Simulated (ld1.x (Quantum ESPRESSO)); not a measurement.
berkelium (Bk): one change to a TM potential, before and after

- Element: berkelium (Bk)
- Generator: ld1.x (Quantum ESPRESSO) 7.5
- Type: norm-conserving Troullier–Martins (Kleinman–Bylander form)
- Functional: BLYP
- Relativity: fully relativistic
- Frozen core: [Xe] 4f14 5d10 6s2
- Valence charge: 17
- Reference configuration: 5f8 6p6 6d0 7s0 7p0 (charge +3)
- Partial waves: 6p (bound): rc 2.25 bohr; 6d (bound, empty): rc 2.95 bohr; 5f (bound): rc 1.60 bohr; 7s (bound, empty): rc 2.25 bohr
- Local potential: the s channel
- Core correction: a·sin(br)/r model core inside 0.85 bohr

Open shells are filled in proportion to 2j + 1 (rel_dist='average').

All-electron outer shells of the reference configuration (BLYP, scalar-relativistic, ld1.x):

```
shell  level (eV)  outermost node (bohr)  outermost maximum (bohr)
   5d     -150.46                   0.39                      0.71
   6s      -82.27                   0.70                      1.21
   6p      -50.38                   0.80                      1.46
   5f      -31.59                   0.39                      0.89
   7s      -23.91                   1.55                      2.82
   6d      -23.30                   0.95                      2.04
   7p      -17.11                   1.92                      3.54
```

Change: wave 5f (bound): rc 1.60 bohr becomes 5f (bound): rc 1.72 bohr.

Cutoffs: the cutoffs (Ry, on a coarse ladder) from which the occupation-weighted sum of valence levels, in a spherical-Bessel basis at the reference potential, stays within 10 and 1 mRy of its value at 400 Ry; they do not see the model core or the augmentation charge, which bear on the density cutoff. Errors are all-electron minus pseudo energies relative to the spin-unpolarised reference configuration.

Task: What does the change do?

Result: The potential gets softer (120 Ry and 180 Ry → 110 Ry and 160 Ry); both files keep a bound ghost (s); of the 7 tests that both files solve, the error grows in 0 and shrinks in 1 by more than 15 % and 0.3 meV (median size 456.3 → 436.0 meV). A larger radius leaves more room for a smooth pseudo-wave, so fewer plane waves are needed.

| quantity | base | changed |
| --- | --- | --- |
| cutoff, loose | 120 Ry | 110 Ry |
| cutoff, tight | 180 Ry | 160 Ry |
| bound ghosts | s (extra level of the local part) | s (extra level of the local part) |
| error for 5f9 6p6 6d0 7s2 7p0, meV [ΔE -42.98 eV] | -104 | -88 |
| error for 5f9 6p6 6d0 7s1 7p0, meV [ΔE -36.45 eV] | -276 | -258 |
| error for 5f9 6p6 6d0 7s0 7p0, meV [ΔE -24.13 eV] | -456 | -436 |
| error for 5f7 6p6 6d0 7s0 7p0, meV [ΔE 39.01 eV] | -527 | -495 |
| error for 5f9 6p6 6d0 7s1.5 7p0, meV [ΔE -40.40 eV] | -184 | -168 |
| error for 5f9 6p6 6d0 7s0 7p2, meV [ΔE -36.27 eV] | -793 | -774 |
| error for 5f9 6p6 6d0 7s0 7p1, meV [ΔE -32.28 eV] | -700 | -681 |
| s: phases at 3.22 bohr within 0.05 rad from the reference energy up to (Ry; the scan ends near 5) | -1.4 | -1.4 |
| p1/2: phases at 3.22 bohr within 0.05 rad from the reference energy up to (Ry; the scan ends near 5) | -2.2 | -2.2 |
| p3/2: phases at 3.22 bohr within 0.05 rad from the reference energy up to (Ry; the scan ends near 5) | -1.6 | -1.6 |
| d3/2: phases at 3.22 bohr within 0.05 rad from the reference energy up to (Ry; the scan ends near 5) | 0.1 | 0.1 |
| d5/2: phases at 3.22 bohr within 0.05 rad from the reference energy up to (Ry; the scan ends near 5) | 0.4 | 0.4 |
| f5/2: phases at 3.22 bohr within 0.05 rad from the reference energy up to (Ry; the scan ends near 5) | -1.2 | -1.2 |
| f7/2: phases at 3.22 bohr within 0.05 rad from the reference energy up to (Ry; the scan ends near 5) | -1.2 | -1.2 |

 A true bound ghost makes a file unfit for plane-wave use even where its test errors are small: the radial tests pick states by their node count and pass the ghost by.

Two timed runs behind this took 2.8 s of wall time each, on one thread (processor not recorded).
